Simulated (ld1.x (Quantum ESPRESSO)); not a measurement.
Pseudopotential generation for Hg (Z = 80): PAW, PBE, scalar-relativistic.

Input for ld1.x (Quantum ESPRESSO) 7.5:

```
&input
   title='Hg', zed=80., rel=1, dft='PBE', iswitch=3,
   config='[Xe] 4f14 5d10 6s1.5 6p0.5',
   nld=4, rlderiv=4.10, eminld=-9.0, emaxld=5.0, deld=0.04
 /
 &inputp
   pseudotype=3, lpaw=.true., tm=.true., lloc=-1, rcloc=1.10,
   nlcc=.true., new_core_ps=.true., rcore=0.50,
   which_augfun='BESSEL', rmatch_augfun=0.60,
   file_pseudopw='Hg.UPF', file_wfcaegen='ae.wfc', file_wfcncgen='nc.wfc', file_beta='beta', file_chi='chi', file_wfcusgen='us.wfc'
 /
8
6S  1  0   1.50   0.00  1.55  2.15  0.0
6S  1  0   0.00   0.95  1.55  2.15  0.0
6P  2  1   0.50   0.00  3.20  3.80  0.0
6P  2  1   0.00   0.20  3.20  3.80  0.0
5D  3  2  10.00   0.00  1.05  1.40  0.0
5D  3  2   0.00   2.40  1.05  1.40  0.0
4F  4  3  14.00   0.00  0.55  0.75  0.0
4F  4  3   0.00  -5.95  0.55  0.75  0.0
 &test
   configts(1)='4f14 5d10 6s1.5 6p0.5'
 /
```

Command:

```bash
ld1.x < Hg.in > Hg.out
```

Output (shortened: banner, matrices, multipoles, cross overlaps and the repeated all-electron block are left out):

```
[... start of the log left out ...]
     s(4D/4D) =  1.000000  <r> =   0.4489  <r2> =    0.2327  r(max) =   0.4037
     s(4F/4F) =  1.000000  <r> =   0.4825  <r2> =    0.2810  r(max) =   0.3653
     s(5D/5D) =  1.000000  <r> =   1.4903  <r2> =    2.6470  r(max) =   1.1682
     s(6S/6S) =  1.000000  <r> =   2.6546  <r2> =    8.0991  r(max) =   2.1825
     s(6P/6P) =  1.000000  <r> =   4.4182  <r2> =   23.5440  r(max) =   3.2155

     ------------------------ End of All-electron run ------------------------

     --------------------- Generating PAW atomic setup --------------------

      Generating local potential from pseudized AE potential:
      Matching radius rcloc =   1.1000

      Local pseudo, rcloc= 1.097 Estimated cut-off energy=    20.96 Ry

      Computing core charge for nlcc:

       r > 0.51 : true rho core
      Core charge pseudized with two Bessel functions
      Integrated core pseudo-charge :  36.58
      Wfc-us  6S rcutus= 2.155  Estimated cut-off energy=     9.51 Ry
      Wfc-us  6S rcutus= 2.155  Estimated cut-off energy=    11.92 Ry
      Wfc-us  6P rcutus= 3.830  Estimated cut-off energy=     5.22 Ry
      Wfc-us  6P rcutus= 3.830  Estimated cut-off energy=     6.19 Ry
      Wfc-us  5D rcutus= 1.409  Estimated cut-off energy=    57.30 Ry
      Wfc-us  5D rcutus= 1.409  Estimated cut-off energy=    69.09 Ry
      Wfc-us  4F rcutus= 0.754  Estimated cut-off energy=   282.58 Ry
      Wfc-us  4F rcutus= 0.754  Estimated cut-off energy=   295.43 Ry
      l=   3 integral=    0.000006350 r(ikk)     1.168210821

 %%%%%%%%%%%%%%%%%%%%%%%%%%%%%%%%%%%%%%%%%%%%%%%%%%%%%%%%%%%%%%%%%%%%%%%%%%%%%%
     Error in routine compute_chi (1):
     chi too large beyond r_c
 %%%%%%%%%%%%%%%%%%%%%%%%%%%%%%%%%%%%%%%%%%%%%%%%%%%%%%%%%%%%%%%%%%%%%%%%%%%%%%

     stopping ...
```

The run stopped because the function χ = (ε − T − V_loc)φ does not vanish beyond the cutoff radius.

The run took about 0.16 s on one core of a shared server CPU.
